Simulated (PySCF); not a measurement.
Isomers of C5H13AsGe.

All values: B3LYP/def2-SVPD (PySCF) at PBE0-D3(BJ)/def2-SVP geometries, gas phase, one conformer each. Core orbitals are frozen in the response; Δα² is half the sum of the squared differences of the principal polarisabilities. The calculation is non-relativistic, for germanium and arsenic too.

(1) Rank by vertical ionisation energy (ΔSCF), lowest first.
A. `[CH2:1]=[CH:2][CH2:3][AsH:4][GeH2:5][CH2:6][CH3:7]` with C1–C2–C3–As4 111°, C2–C3–As4–Ge5 -48°, C3–As4–Ge5–C6 -166°, As4–Ge5–C6–C7 -179°
B. `[CH2:1]=[CH:2][GeH2:3][AsH:4][CH:5]([CH3:6])[CH3:7]` with C1–C2–Ge3–As4 4°, C2–Ge3–As4–C5 95°, Ge3–As4–C5–C6 -75°
C. `[CH3:1][AsH:2][GeH2:3][CH:4]1[CH2:5][CH2:6][CH2:7]1` with C1–As2–Ge3–C4 164°, As2–Ge3–C4–C5 163°, Ge3–C4–C5–C6 -100°, C4–C5–C6–C7 -16°, C5–C6–C7–C4 16°, Ge3–C4–C7–C6 100°
D. `[AsH2:1][GeH2:2][CH:3]1[CH2:4][CH2:5][CH2:6][CH2:7]1` with H–As1–Ge2–C3 46° and -47°, As1–Ge2–C3–C4 -62°, Ge2–C3–C4–C5 151°, C3–C4–C5–C6 -41°, C4–C5–C6–C7 40°, C5–C6–C7–C3 -25°

(2) Rank by HOMO–LUMO gap, highest first.
A. `[AsH2:1][GeH2:2][CH:3]1[CH2:4][CH2:5][CH2:6][CH2:7]1` with H–As1–Ge2–C3 46° and -47°, As1–Ge2–C3–C4 -62°, Ge2–C3–C4–C5 151°, C3–C4–C5–C6 -41°, C4–C5–C6–C7 40°, C5–C6–C7–C3 -25°
B. `[CH2:1]=[CH:2][CH2:3][AsH:4][GeH2:5][CH2:6][CH3:7]` with C1–C2–C3–As4 111°, C2–C3–As4–Ge5 -48°, C3–As4–Ge5–C6 -166°, As4–Ge5–C6–C7 -179°
C. `[CH2:1]=[CH:2][CH2:3][GeH2:4][AsH:5][CH2:6][CH3:7]` with C1–C2–C3–Ge4 -103°, C2–C3–Ge4–As5 61°, C3–Ge4–As5–C6 -166°, Ge4–As5–C6–C7 164°

## Answers

(1) A (8.37 eV), C (8.55 eV), B (8.68 eV), D (8.92 eV).

(2) A (6.77 eV), C (6.26 eV), B (6.08 eV).

All values together:

| SMILES | μ (D) | HOMO (eV) | LUMO (eV) | α (Å³) | Δα (Å³) | ΔSCF removal energy (eV) |
| --- | --- | --- | --- | --- | --- | --- |
| C=C[CH2][GeH2][AsH]CC | 0.76 | -6.63 | -0.37 | 19.56 | 6.43 | 8.46 |
| C=CC[AsH][GeH2][CH2]C | 0.23 | -6.48 | -0.41 | 19.57 | 6.59 | 8.37 |
| [AsH2][GeH2][CH]1CCCC1 | 1.46 | -6.95 | -0.18 | 18.36 | 4.05 | 8.92 |
| C=[CH][GeH2][AsH]C(C)C | 1.05 | -6.67 | -0.58 | 19.13 | 4.86 | 8.68 |
| C[AsH][GeH2][CH]1CCC1 | 0.53 | -6.57 | -0.24 | 18.81 | 7.33 | 8.55 |

Conformers: `[CH2:1]=[CH:2][CH2:3][GeH2:4][AsH:5][CH2:6][CH3:7]` with C1–C2–C3–Ge4 -103°, C2–C3–Ge4–As5 61°, C3–Ge4–As5–C6 -166°, Ge4–As5–C6–C7 164°; `[CH2:1]=[CH:2][CH2:3][AsH:4][GeH2:5][CH2:6][CH3:7]` with C1–C2–C3–As4 111°, C2–C3–As4–Ge5 -48°, C3–As4–Ge5–C6 -166°, As4–Ge5–C6–C7 -179°; `[AsH2:1][GeH2:2][CH:3]1[CH2:4][CH2:5][CH2:6][CH2:7]1` with H–As1–Ge2–C3 46° and -47°, As1–Ge2–C3–C4 -62°, Ge2–C3–C4–C5 151°, C3–C4–C5–C6 -41°, C4–C5–C6–C7 40°, C5–C6–C7–C3 -25°; `[CH2:1]=[CH:2][GeH2:3][AsH:4][CH:5]([CH3:6])[CH3:7]` with C1–C2–Ge3–As4 4°, C2–Ge3–As4–C5 95°, Ge3–As4–C5–C6 -75°; `[CH3:1][AsH:2][GeH2:3][CH:4]1[CH2:5][CH2:6][CH2:7]1` with C1–As2–Ge3–C4 164°, As2–Ge3–C4–C5 163°, Ge3–C4–C5–C6 -100°, C4–C5–C6–C7 -16°, C5–C6–C7–C4 16°, Ge3–C4–C7–C6 100°.

Cost: 5 timed runs behind this (TDDFT B3LYP/def2-SVPD; inputs of 20 atoms) took 3.6 to 17 min of wall time each (median 5.2 min), on one thread of various Arm Neoverse and Intel Xeon processors. The hosts were shared with other jobs, which can slow a run.
